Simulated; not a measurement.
The numbers below are computed, except where a source is named.
Og12+, configuration [Hg] 5f14 6p(1/2: 2, 3/2: 3) 6d(3/2: 4, 5/2: 3) (not the ground configuration).

Level of theory: Dirac Kohn-Sham, BLYP, spin-unpolarised, spherical densities, finite nucleus; Fermi nuclear charge, rms radius 6.14 fm (estimated from 0.836 A^(1/3) + 0.57 fm) (a radial shooting solver on a logarithmic mesh with Libxc functionals).

Energy parts (hartree):
total: -54803.3115
kinetic: 83776.7062
electron-nucleus: -156150.2701
Hartree: 18350.8044
exchange-correlation: -780.5519

Orbitals (lengths in bohr, moments of r in powers of bohr; r(90%) holds 90 % of the orbital's charge):
orbital  occ.  eigenvalue (hartree)  r(90%)
1s1/2       2             -8149.420  0.0171
2s1/2       2             -1707.502  0.0590
2p1/2       2             -1675.150  0.0489
2p3/2       4             -1132.060  0.0685
3s1/2       2             -468.6436   0.145
3p1/2       2             -450.5521   0.137
3p3/2       4             -317.9900   0.172
3d3/2       4             -287.3980   0.152
3d5/2       6             -266.4547   0.161
4s1/2       2             -142.7135   0.299
4p1/2       2             -133.3218   0.295
4p3/2       4             -94.86526   0.359
4d3/2       4             -79.79239   0.354
4d5/2       6             -73.98846   0.370
4f5/2       6             -54.29897   0.350
4f7/2       8             -52.56158   0.357
5s1/2       2             -44.27977   0.573
5p1/2       2             -39.87566   0.582
5p3/2       4             -28.39643   0.705
5d3/2       4             -21.85654   0.748
5d5/2       6             -20.29837   0.782
6s1/2       2             -14.57392    1.11
6p1/2       2             -12.81153    1.17
5f5/2       6             -12.42943   0.890
5f7/2       8             -12.06274   0.910
6p3/2       3              -9.89283    1.41
6d3/2       4              -7.58911    1.61
6d5/2       3              -7.25504    1.68

The highest occupied level is 6d5/2 at -197.42 eV. Summed over all electrons, <r^2> = 30.26 bohr^2, which gives a Langevin (diamagnetic) susceptibility term of -24 x 10^-6 cm^3/mol.

Run time: the run behind this took 0.15 s on one thread (processor not recorded).
